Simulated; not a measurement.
All-electron atom: Sg II in [Rn] 5f14 6d2 7s2 7p1 (not the ground configuration).

Calculated with a radial shooting solver on a logarithmic mesh with Libxc functionals: scalar-relativistic Kohn-Sham, BLYP, spin-polarised, spherical densities, finite nucleus; open shells are filled with parallel spins first (spin-orbit coupling, left out, can overturn this in heavy ions); Fermi nuclear charge, rms radius 5.97 fm (estimated from 0.836 A^(1/3) + 0.57 fm).

Energy parts (hartree):
total: -40455.4537
kinetic: 51252.5535
electron-nucleus: -105717.6513
Hartree: 14624.8313
exchange-correlation: -615.1873

Orbitals (lengths in bohr, moments of r in powers of bohr; r(90%) holds 90 % of the orbital's charge):
orbital  occ.  eigenvalue (hartree)  r(90%)      <r>      <r^2>
1s up       1             -6090.291  0.0205  0.01087  0.0001702
1s down     1             -6090.291  0.0205  0.01087  0.0001702
2s up       1             -1207.589  0.0718  0.04558   0.002492
2s down     1             -1207.587  0.0718  0.04558   0.002492
2p up       3             -941.4393  0.0734  0.04465   0.002455
2p down     3             -941.4375  0.0734  0.04465   0.002455
3s up       1             -318.6667   0.174   0.1184    0.01609
3s down     1             -318.6660   0.174   0.1184    0.01609
3p up       3             -246.9993   0.189   0.1262    0.01853
3p down     3             -246.9986   0.189   0.1262    0.01853
3d up       5             -198.1874   0.179   0.1159    0.01569
3d down     5             -198.1861   0.179   0.1159    0.01569
4s up       1             -88.22600   0.362   0.2530    0.07228
4s down     1             -88.22442   0.362   0.2530    0.07228
4p up       3             -64.97220   0.403   0.2796    0.08873
4p down     3             -64.97074   0.403   0.2796    0.08873
4d up       5             -46.37300   0.425   0.2887    0.09569
4d down     5             -46.37128   0.425   0.2886    0.09569
4f up       7             -28.31222   0.421   0.2762    0.08819
4f down     7             -28.31060   0.421   0.2762    0.08819
5s up       1             -21.73721   0.712   0.5058     0.2860
5s down     1             -21.73336   0.712   0.5058     0.2860
5p up       3             -14.13357   0.821   0.5793     0.3766
5p down     3             -14.13024   0.821   0.5793     0.3766
5d up       5              -7.56341   0.957   0.6617     0.4966
5d down     5              -7.55999   0.957   0.6615     0.4963
6s up       1              -3.79914    1.53    1.080      1.301
6s down     1              -3.78101    1.52    1.077      1.294
6p up       3              -1.94804    1.95    1.361      2.079
6p down     3              -1.91518    1.95    1.355      2.062
5f up       7              -1.55607    1.33   0.8620     0.8810
5f down     7              -1.54668    1.32   0.8585     0.8726
7s up       1              -0.60271    3.87    2.695      8.126
7s down     1              -0.56033    3.93    2.725      8.331
6d up       2              -0.54343    3.13    2.067      4.938
6d down     0              -0.49840    3.16    2.075      5.000
7p up       1              -0.30267    5.45    3.758      15.88
7p down     0              -0.27383    5.69    3.892      17.08

The highest occupied level is 7p up at -8.236 eV. The configuration is held as typed, so some empty levels lie below it. The spin density at the nucleus is -23.73 e/bohr^3 (1s -0.75, 2s -2.60, 3s 1.32, 4s 1.82, 5s 0.71, 6s -52.59, 7s 28.37). Summed over all electrons, <r^2> = 80.49 bohr^2, which gives a Langevin (diamagnetic) susceptibility term of -63.7 x 10^-6 cm^3/mol. The density falls to 0.001 e/bohr^3 at r = 4.78 bohr. The electron density at the nucleus is 2.342e+07 e/bohr^3 (large components only).

Cost: the run behind this needed 0.4 s (wall time) on one thread (processor not recorded).
